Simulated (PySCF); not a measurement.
PySCF job for B(Me)(OMe)(SiH3) (C2H9BOSi), SMILES COB(C)[SiH3], M06-2X/def2-TZVP. The structure is a stationary point at B3LYP-D3(BJ)/def2-SVP. The structure was generated by enumeration, and PubChem lists no compound with its InChIKey, so it may never have been made. The values are those of a single conformer.

```python
import numpy as np
from pyscf import gto, scf, dft, lo
from pyscf.data import radii
from pyscf.prop.polarizability import rks as pol

mol = gto.M(
    atom='''
    B    -0.55949826   -0.17276129    0.13373460
    C    -1.95753770   -0.27609138    0.84819138
    H    -2.62432185   -1.01866709    0.38239628
    H    -2.46215501    0.70725965    0.84625408
    H    -1.82680975   -0.53249531    1.91517052
    O    -0.34449091   -0.97235347   -0.93525076
    C     0.83239939   -1.03217157   -1.71326070
    H     1.22818503   -2.05959373   -1.69145618
    H     0.59057848   -0.77414684   -2.75624819
    H     1.61332174   -0.34339768   -1.34931330
    Si    0.86108655    1.14361371    0.82858318
    H     1.25245280    2.15700505   -0.20467481
    H     2.12519581    0.45241388    1.24334893
    H     0.35258972    1.89324213    2.01810714
    ''',
    basis='def2-TZVP',
    charge=0,
    spin=0,
    max_memory=1600,
    verbose=4,
)
mf = dft.RKS(mol, xc='m06-2x').density_fit(auxbasis='def2-universal-jkfit')
mf.grids.level = 4
mf.conv_tol = 1e-10
mf.max_cycle = 100
mf.kernel()
mf.analyze()

# [left out here: the lines that compute and print the populations, bond orders and multipoles]
```

Program output:

```
PySCF version 2.14.0

[INPUT] verbose = 4
[INPUT] num. atoms = 14
[INPUT] num. electrons = 48
[INPUT] charge = 0
[INPUT] spin (= nelec alpha-beta = 2S) = 0
[INPUT] symmetry False subgroup None
[INPUT] Mole.unit = angstrom
[INPUT] Symbol           X                Y                Z      unit          X                Y                Z       unit  Magmom
[INPUT]  1 B     -0.559498260000  -0.172761290000   0.133734600000 AA   -1.057298478571  -0.326471523027   0.252721767378 Bohr   0.0
[INPUT]  2 C     -1.957537700000  -0.276091380000   0.848191380000 AA   -3.699210131511  -0.521737093553   1.602849409417 Bohr   0.0
[INPUT]  3 H     -2.624321850000  -1.018667090000   0.382396280000 AA   -4.959249559212  -1.925001812208   0.722624240252 Bohr   0.0
[INPUT]  4 H     -2.462155010000   0.707259650000   0.846254080000 AA   -4.652798645126   1.336527037456   1.599188442996 Bohr   0.0
[INPUT]  5 H     -1.826809750000  -0.532495310000   1.915170520000 AA   -3.452170109185  -1.006270298515   3.619147764641 Bohr   0.0
[INPUT]  6 O     -0.344490910000  -0.972353470000  -0.935250760000 AA   -0.650993472302  -1.837481754570  -1.767367794191 Bohr   0.0
[INPUT]  7 C      0.832399390000  -1.032171570000  -1.713260700000 AA    1.573006873355  -1.950521580862  -3.237593502981 Bohr   0.0
[INPUT]  8 H      1.228185030000  -2.059593730000  -1.691456180000 AA    2.320933336991  -3.892068077571  -3.196388931903 Bohr   0.0
[INPUT]  9 H      0.590578480000  -0.774146840000  -2.756248190000 AA    1.116031582262  -1.462925507797  -5.208554210428 Bohr   0.0
[INPUT] 10 H      1.613321740000  -0.343397680000  -1.349313300000 AA    3.048736239407  -0.648927567011  -2.549832593233 Bohr   0.0
[INPUT] 11 Si     0.861086550000   1.143613710000   0.828583180000 AA    1.627217749047   2.161116704198   1.565795281621 Bohr   0.0
[INPUT] 12 H      1.252452800000   2.157005050000  -0.204674810000 AA    2.366792775945   4.076148793804  -0.386779335497 Bohr   0.0
[...]
MO #194 energy= 4.38622942292491   occ= 0
MO #195 energy= 4.62922107643831   occ= 0
MO #196 energy= 5.31104806319499   occ= 0
MO #197 energy= 5.3497074953434    occ= 0
MO #198 energy= 5.62748180805456   occ= 0
MO #199 energy= 5.67073931046515   occ= 0
MO #200 energy= 5.84670533845606   occ= 0
MO #201 energy= 6.07960623153352   occ= 0
MO #202 energy= 6.17485036304029   occ= 0
MO #203 energy= 6.27358941002834   occ= 0
MO #204 energy= 6.33125709983707   occ= 0
MO #205 energy= 6.5097542898508    occ= 0
MO #206 energy= 6.56879989168691   occ= 0
MO #207 energy= 6.71329473278514   occ= 0
MO #208 energy= 6.85595819928468   occ= 0
MO #209 energy= 7.02681087728633   occ= 0
MO #210 energy= 7.20630423979343   occ= 0
MO #211 energy= 11.0845426228672   occ= 0
MO #212 energy= 14.9985963841263   occ= 0
MO #213 energy= 22.4001207248478   occ= 0
MO #214 energy= 22.4600592774412   occ= 0
MO #215 energy= 44.0235913958922   occ= 0
 ** Mulliken pop on meta-lowdin orthogonal AOs  **
 ** Mulliken pop  **
pop of  0 B 1s            1.99978
pop of  0 B 2s            0.83464
pop of  0 B 3s            0.00395
pop of  0 B 4s            0.00030
pop of  0 B 5s            0.00057
pop of  0 B 2px           0.82936
pop of  0 B 2py           0.55840
pop of  0 B 2pz           0.55348
pop of  0 B 3px           0.00417
pop of  0 B 3py           0.00589
pop of  0 B 3pz           0.00617
pop of  0 B 4px           0.00087
pop of  0 B 4py           0.00113
pop of  0 B 4pz           0.00142
pop of  0 B 3dxy          0.00238
pop of  0 B 3dyz          0.00154
pop of  0 B 3dz^2         0.00332
pop of  0 B 3dxz          0.00177
pop of  0 B 3dx2-y2       0.00105
pop of  0 B 4dxy          0.00037
pop of  0 B 4dyz          0.00026
pop of  0 B 4dz^2         0.00040
pop of  0 B 4dxz          0.00045
pop of  0 B 4dx2-y2       0.00044
pop of  0 B 4f-3          0.00028
pop of  0 B 4f-2          0.00053
pop of  0 B 4f-1          0.00028
pop of  0 B 4f+0          0.00033
pop of  0 B 4f+1          0.00023
pop of  0 B 4f+2          0.00028
pop of  0 B 4f+3          0.00022
pop of  1 C 1s            1.99995
pop of  1 C 2s            1.02969
pop of  1 C 3s            0.00174
pop of  1 C 4s            0.00138
pop of  1 C 5s            0.00005
pop of  1 C 2px           1.16587
pop of  1 C 2py           1.11405
pop of  1 C 2pz           1.13245
pop of  1 C 3px           0.00134
pop of  1 C 3py           0.00168
pop of  1 C 3pz           0.00169
pop of  1 C 4px           0.00038
pop of  1 C 4py           0.00027
pop of  1 C 4pz           0.00034
pop of  1 C 3dxy          0.00070
pop of  1 C 3dyz          0.00035
pop of  1 C 3dz^2         0.00092
pop of  1 C 3dxz          0.00052
pop of  1 C 3dx2-y2       0.00076
pop of  1 C 4dxy          0.00044
pop of  1 C 4dyz          0.00011
pop of  1 C 4dz^2         0.00028
pop of  1 C 4dxz          0.00015
pop of  1 C 4dx2-y2       0.00008
pop of  1 C 4f-3          0.00006
pop of  1 C 4f-2          0.00020
pop of  1 C 4f-1          0.00023
pop of  1 C 4f+0          0.00060
pop of  1 C 4f+1          0.00010
pop of  1 C 4f+2          0.00011
pop of  1 C 4f+3          0.00067
pop of  2 H 1s            0.87370
pop of  2 H 2s            0.00465
pop of  2 H 3s            0.00230
pop of  2 H 2px           0.00023
pop of  2 H 2py           0.00029
pop of  2 H 2pz           0.00014
pop of  3 H 1s            0.86679
pop of  3 H 2s            0.00337
pop of  3 H 3s            0.00212
pop of  3 H 2px           0.00022
pop of  3 H 2py           0.00045
pop of  3 H 2pz           0.00005
pop of  4 H 1s            0.86696
pop of  4 H 2s            0.00337
pop of  4 H 3s            0.00213
pop of  4 H 2px           0.00005
pop of  4 H 2py           0.00007
pop of  4 H 2pz           0.00060
pop of  5 O 1s            1.99998
pop of  5 O 2s            1.52944
pop of  5 O 3s            0.00298
pop of  5 O 4s            0.00061
pop of  5 O 5s            0.00001
pop of  5 O 2px           1.54039
pop of  5 O 2py           1.71672
pop of  5 O 2pz           1.53915
pop of  5 O 3px           0.00415
pop of  5 O 3py           0.00355
pop of  5 O 3pz           0.00318
pop of  5 O 4px           0.00037
pop of  5 O 4py           0.00059
pop of  5 O 4pz           0.00040
pop of  5 O 3dxy          0.00094
pop of  5 O 3dyz          0.00229
pop of  5 O 3dz^2         0.00104
pop of  5 O 3dxz          0.00159
pop of  5 O 3dx2-y2       0.00222
pop of  5 O 4dxy          0.00005
pop of  5 O 4dyz          0.00024
pop of  5 O 4dz^2         0.00007
pop of  5 O 4dxz          0.00009
pop of  5 O 4dx2-y2       0.00011
pop of  5 O 4f-3          0.00002
pop of  5 O 4f-2          0.00019
pop of  5 O 4f-1          0.00031
pop of  5 O 4f+0          0.00014
pop of  5 O 4f+1          0.00017
pop of  5 O 4f+2          0.00036
pop of  5 O 4f+3          0.00007
pop of  6 C 1s            1.99995
pop of  6 C 2s            1.01525
pop of  6 C 3s            0.00300
pop of  6 C 4s            0.00118
pop of  6 C 5s            0.00009
pop of  6 C 2px           0.88154
pop of  6 C 2py           1.14117
pop of  6 C 2pz           1.03098
pop of  6 C 3px           0.00612
pop of  6 C 3py           0.00309
pop of  6 C 3pz           0.00345
pop of  6 C 4px           0.00055
pop of  6 C 4py           0.00035
pop of  6 C 4pz           0.00042
pop of  6 C 3dxy          0.00236
pop of  6 C 3dyz          0.00137
pop of  6 C 3dz^2         0.00243
pop of  6 C 3dxz          0.00225
pop of  6 C 3dx2-y2       0.00163
pop of  6 C 4dxy          0.00021
pop of  6 C 4dyz          0.00008
pop of  6 C 4dz^2         0.00016
pop of  6 C 4dxz          0.00005
pop of  6 C 4dx2-y2       0.00017
pop of  6 C 4f-3          0.00026
pop of  6 C 4f-2          0.00013
pop of  6 C 4f-1          0.00022
pop of  6 C 4f+0          0.00053
pop of  6 C 4f+1          0.00032
pop of  6 C 4f+2          0.00009
pop of  6 C 4f+3          0.00044
pop of  7 H 1s            0.87069
pop of  7 H 2s            0.00491
pop of  7 H 3s            0.00269
pop of  7 H 2px           0.00017
pop of  7 H 2py           0.00081
pop of  7 H 2pz           0.00006
pop of  8 H 1s            0.87096
pop of  8 H 2s            0.00490
pop of  8 H 3s            0.00269
pop of  8 H 2px           0.00017
pop of  8 H 2py           0.00008
pop of  8 H 2pz           0.00079
pop of  9 H 1s            0.89047
pop of  9 H 2s            0.00406
pop of  9 H 3s            0.00234
pop of  9 H 2px           0.00063
pop of  9 H 2py           0.00037
pop of  9 H 2pz           0.00014
pop of  10 Si 1s          1.99999
pop of  10 Si 2s          1.99968
pop of  10 Si 3s          1.09069
pop of  10 Si 4s          0.00241
pop of  10 Si 5s          0.00021
pop of  10 Si 2px         1.99993
pop of  10 Si 2py         1.99993
pop of  10 Si 2pz         1.99993
pop of  10 Si 3px         0.86777
pop of  10 Si 3py         0.86900
pop of  10 Si 3pz         0.85091
pop of  10 Si 4px         0.00631
pop of  10 Si 4py         0.00623
pop of  10 Si 4pz         0.00580
pop of  10 Si 5px         0.00056
pop of  10 Si 5py         0.00051
pop of  10 Si 5pz         0.00047
pop of  10 Si 6px         0.00002
pop of  10 Si 6py         0.00002
pop of  10 Si 6pz         0.00002
pop of  10 Si 3dxy        0.00693
pop of  10 Si 3dyz        0.00774
pop of  10 Si 3dz^2       0.00366
pop of  10 Si 3dxz        0.00411
pop of  10 Si 3dx2-y2     0.00118
pop of  10 Si 4dxy        0.00134
pop of  10 Si 4dyz        0.00245
pop of  10 Si 4dz^2       0.00082
pop of  10 Si 4dxz        0.00100
pop of  10 Si 4dx2-y2     0.00108
pop of  10 Si 4f-3        0.00035
pop of  10 Si 4f-2        0.00064
pop of  10 Si 4f-1        0.00044
pop of  10 Si 4f+0        0.00005
pop of  10 Si 4f+1        0.00009
pop of  10 Si 4f+2        0.00009
pop of  10 Si 4f+3        0.00008
pop of  11 H 1s           1.08069
pop of  11 H 2s           0.00232
pop of  11 H 3s           0.00052
pop of  11 H 2px          0.00027
pop of  11 H 2py          0.00169
pop of  11 H 2pz          0.00162
pop of  12 H 1s           1.08076
pop of  12 H 2s           0.00232
pop of  12 H 3s           0.00052
pop of  12 H 2px          0.00254
pop of  12 H 2py          0.00071
pop of  12 H 2pz          0.00033
pop of  13 H 1s           1.07962
pop of  13 H 2s           0.00255
pop of  13 H 3s           0.00043
pop of  13 H 2px          0.00041
pop of  13 H 2py          0.00092
pop of  13 H 2pz          0.00224
 [note: PySCF takes these on meta-Lowdin orbitals]
 ** Mulliken atomic charges  **
charge of    0B =      0.18574
charge of    1C =     -0.45717
charge of    2H =      0.11870
charge of    3H =      0.12699
charge of    4H =      0.12682
charge of    5O =     -0.35139
charge of    6C =     -0.09982
charge of    7H =      0.12067
charge of    8H =      0.12041
charge of    9H =      0.10199
charge of   10Si =      0.26754
charge of   11H =     -0.08711
charge of   12H =     -0.08718
charge of   13H =     -0.08618
Dipole moment(X, Y, Z, Debye):  0.41524, -0.53664, -0.88387
Mulliken charges [ 0.2326 -0.4819  0.1413  0.15    0.15   -0.2386 -0.2431  0.1467  0.1467
  0.1301 -0.056  -0.0226 -0.0227 -0.0325] spin [0. 0. 0. 0. 0. 0. 0. 0. 0. 0. 0. 0. 0. 0.]
lowdin charges [-0.7615 -0.2829  0.1417  0.1528  0.1525  0.353  -0.3019  0.1156  0.1157
  0.1163  0.275  -0.0256 -0.0256 -0.025 ] spin [0. 0. 0. 0. 0. 0. 0. 0. 0. 0. 0. 0. 0. 0.]
meta_lowdin charges [ 0.1857 -0.4572  0.1187  0.127   0.1268 -0.3514 -0.0998  0.1207  0.1204
  0.102   0.2675 -0.0871 -0.0872 -0.0862] spin [0. 0. 0. 0. 0. 0. 0. 0. 0. 0. 0. 0. 0. 0.]
IAO charges [ 0.205  -0.5749  0.1486  0.1552  0.1551 -0.3667 -0.1796  0.1506  0.1503
  0.1254  0.3771 -0.1163 -0.1164 -0.1133] spin [0. 0. 0. 0. 0. 0. 0. 0. 0. 0. 0. 0. 0. 0.]
bond order B1-C2: Mayer 0.987, Wiberg (Lowdin) 1.346
bond order B1-H3: Mayer 0.003, Wiberg (Lowdin) 0.118
bond order C2-H3: Mayer 0.958, Wiberg (Lowdin) 0.866
bond order B1-H4: Mayer 0.015, Wiberg (Lowdin) 0.130
bond order C2-H4: Mayer 0.946, Wiberg (Lowdin) 0.852
bond order B1-H5: Mayer 0.015, Wiberg (Lowdin) 0.130
bond order C2-H5: Mayer 0.947, Wiberg (Lowdin) 0.852
bond order B1-O6: Mayer 1.325, Wiberg (Lowdin) 1.909
bond order C2-O6: Mayer -0.020, Wiberg (Lowdin) 0.118
bond order B1-C7: Mayer 0.017, Wiberg (Lowdin) 0.262
bond order O6-C7: Mayer 0.892, Wiberg (Lowdin) 1.399
bond order C7-H8: Mayer 0.972, Wiberg (Lowdin) 0.935
bond order C7-H9: Mayer 0.972, Wiberg (Lowdin) 0.935
bond order C7-H10: Mayer 0.972, Wiberg (Lowdin) 0.909
bond order B1-Si11: Mayer 0.948, Wiberg (Lowdin) 1.075
bond order C2-Si11: Mayer -0.020, Wiberg (Lowdin) 0.118
bond order Si11-H12: Mayer 0.958, Wiberg (Lowdin) 0.938
bond order Si11-H13: Mayer 0.958, Wiberg (Lowdin) 0.938
bond order Si11-H14: Mayer 0.970, Wiberg (Lowdin) 0.938
dipole / D [ 0.4152 -0.5366 -0.8839] traceless quadrupole (Buckingham) / D A [[-1.0241 -4.2905 -3.7633]
 [-4.2905 -1.6099 -0.6206]
 [-3.7633 -0.6206  2.634 ]]
ESP charges [ 0.6424 -0.8327  0.1878  0.1906  0.1918 -0.3207 -0.3478  0.1671  0.1637
  0.1251 -0.0413 -0.0426 -0.0435 -0.0399]
Isotropic polarizability 71.8885229971
Polarizability anisotropy 5.32102460654
 [note: this figure uses only the diagonal elements in the input frame; the off-diagonal ones (xy 3.91, xz -4.54, yz 8.36 bohr^3) are left out, so the true, rotation-invariant anisotropy is much larger]
```

Self-consistency was reached.

Cost: around 6 core-minutes (rough).
